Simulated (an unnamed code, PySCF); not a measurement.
Molecule: sum formula H₂OF (charge -1, singlet). It need not be the lowest isomer of its formula. 
Geometry from a B3LYP-D3(BJ)/def2-TZVP (unnamed code) optimisation:
```
O
H 1 0.9617
H 1 1.0827 2 101.89
F 3 1.3470 2 139.33 1 -180.00
```
Charge -1, spin multiplicity 1.

Quantity: vertical triplet-singlet gap (E(triplet) - E(singlet); each state is the SCF solution reached for its spin), in kJ/mol. Cores are frozen in the correlated levels unless marked. Open shells are spin-unrestricted. No spin-orbit coupling. No relativistic terms. Anions need diffuse functions: aug- sets have them; def2-D sets add few. CBS(X,Y): correlation extrapolated as X^-3; Hartree-Fock from the larger set.

```csv
level,program,vertical triplet-singlet gap (kJ/mol)
r2SCAN/def2-TZVPD,unnamed code,511.4
BHLYP/def2-TZVPD,unnamed code,?
M06-2X/def2-TZVPD,PySCF,?
CCSD/aug-cc-pVDZ,unnamed code,492.2
"CCSD(T)/CBS(def2-TZVPPD,def2-QZVPPD)",unnamed code,558.3
```

Problem. Fill in the missing entries.

Solution. 
- BHLYP/def2-TZVPD, vertical triplet-singlet gap (kJ/mol): 529.3
- M06-2X/def2-TZVPD, vertical triplet-singlet gap (kJ/mol): 570.9
